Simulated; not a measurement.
CH₅InOS, closed shell: at the start structure of a reaction step.

Input (in.yaml):

```yaml
crystal:
  periodic: [false, false, false]
  atoms:
    - {symbol: In, position_ang: [-0.216053, -0.240140, -0.320912]}
    - {symbol: O, position_ang: [0.522618, 0.399908, -2.057059]}
    - {symbol: S, position_ang: [-1.831381, -1.912336, -0.811001]}
    - {symbol: H, position_ang: [-1.618940, -1.782781, -2.132382]}
    - {symbol: C, position_ang: [0.405475, 0.512750, 1.579485]}
    - {symbol: H, position_ang: [1.189439, 1.084154, -1.967713]}
    - {symbol: H, position_ang: [-0.145200, 0.018485, 2.378306]}
    - {symbol: H, position_ang: [0.220878, 1.586592, 1.621454]}
    - {symbol: H, position_ang: [1.473063, 0.333269, 1.709822]}
basis:
  gaussian: {orbitals: def2-TZVPP}
hamiltonian: {xc: {name: BHLYP}, dispersion: d4}
```

Command:

```bash
dft run in.yaml --threads 4 --pin off --events-out ev --progress --plain --max-ram 9574MiB
```

What the program printed:

```
Functional definition: BHLYP
  name "BHLYP"
  cite "Becke, J. Chem. Phys. 98, 1372 (1993) doi:10.1063/1.464304"
  cite "Becke, Phys. Rev. A 38, 3098 (1988) doi:10.1103/PhysRevA.38.3098"
  cite "Lee, Yang & Parr, Phys. Rev. B 37, 785 (1988) doi:10.1103/PhysRevB.37.785"
  parameter a = 0.5
  exchange = (1 - a)*b88_x + a*exact_x
  correlation = lyp_c
1553 factors; their error is unknown
mean field evaluation 1: about -19165.0827 eV, gradient 6.8e1 eV
mean field evaluation 2: about -19157.6089 eV, gradient 9.2e1 eV
mean field evaluation 4: about -19173.9265 eV, gradient 3.6e0 eV
mean field evaluation 8: about -19173.9550 eV, gradient 5.5e-2 eV
mean field evaluation 16: about -19174.0772 eV, gradient 1.4e-4 eV
mean field -19174.07717699 eV, -704.6343395980 hartree, gradient 1.9e-5 eV, S^2 0.000000; 0 other end points of the search recorded, 0 dependent functions left out
reference -19174.07737694 eV, -704.6343469463 hartree; 28, 28 occupied and 196, 196 virtual orbitals, 1553 factors
Total energy: -19174.32157528 eV, -704.6433210694 hartree
```

Hardware: 4 CPU threads of an Arm Neoverse V1, shared host. Wall time about 2.7 s.
